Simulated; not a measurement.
Values are calculated unless marked as measured or tabulated.
Cm3+, 93 electrons, occupied as [Rn] 5f6 7p1 (not the ground configuration). Code: a radial shooting solver on a logarithmic mesh with Libxc functionals. Model: scalar-relativistic Kohn-Sham, PBE, spin-polarised, spherical densities, point nucleus; open shells are filled with parallel spins first (spin-orbit coupling, left out, can overturn this in heavy ions).

Local quantities along the radius. ELF = 1/(1 + alpha^2) is the electron localisation function; alpha = (tau - tau_W)/tau_unif compares the Pauli kinetic energy density with that of the uniform gas (summed over spins). tau is taken from the large components.

```
   r/bohr * ELF (the largest magnitude, 1, reaches the edge; | marks zero)
0.0008391 |                                                      *
0.0009847 |                                                      *
 0.001156 |                                                      *
 0.001356 |                                                      *
 0.001591 |                                                      *
 0.001853 |                                                      *
 0.002174 |                                                      *
 0.002551 |                                                      *
 0.002994 |                                                      *
 0.003513 |                                                      *
 0.004123 |                                                      *
   0.0048 |                                                      *
 0.005632 |                                                     *
  0.00661 |                                                    *
 0.007757 |                                                  *
 0.009103 |                                               *
   0.0106 |                                        *
  0.01244 |                               *
  0.01459 |                      *
  0.01713 |                  *
   0.0201 |                  *
   0.0234 |                       *
  0.02746 |                               *
  0.03222 |                                      *
  0.03781 |                                        *
  0.04437 |                                      *
  0.05165 |                               *
  0.06062 |                      *
  0.07113 |                  *
  0.08348 |                       *
  0.09796 |                                *
    0.115 |                                      *
   0.1338 |                                   *
    0.157 |                         *
   0.1843 |                *
   0.2163 |                     *
   0.2538 |                                 *
   0.2955 |                                      *
   0.3467 |                                   *
   0.4069 |                        *
   0.4775 |                *
   0.5603 |                       *
   0.6523 |                                 *
   0.7655 |                                 *
   0.8983 |                           *
    1.054 |                       *
    1.237 |                         *
     1.44 |                              *
     1.69 |                                *
    1.983 |                         *
    2.328 |          *
    2.731 |  *
    3.205 |    *
    3.731 |              *
    4.379 |                    *
    5.139 |              *
     6.03 |     *
    7.077 |*
    8.238 *
    9.668 *
```

On this mesh the ELF has minima near r = 0.017, 0.071, 0.18, 0.48, 1.1, 2.7 bohr, which separate the shells, and maxima near 0.038 (0.75), 0.11 (0.70), 0.30 (0.71), 0.77 (0.62), 1.7 (0.60), 4.4 (0.39).

Self-consistent cycle (total energy in hartree, residual of the potential): 1: -31199.71091, 2e+01; 2: -31220.67186, 1e+01; 3: -31224.30130, 1e+00; 4: -31223.76917, 6e-01; 5: -31223.82639, 2e-01; 6: -31223.84693, 5e-02; 7: -31223.84816, 4e-03; 8: -31223.84816, 2e-03; 9: -31223.84818, 2e-04; 10: -31223.84818, 7e-05; 11: -31223.84818, 9e-06; 12: -31223.84818, 3e-07; 13: -31223.84818, 2e-08; 14: -31223.84818, 8e-09.

Time and hardware: the run behind this needed 0.5 s (wall time) on one thread (processor not recorded).
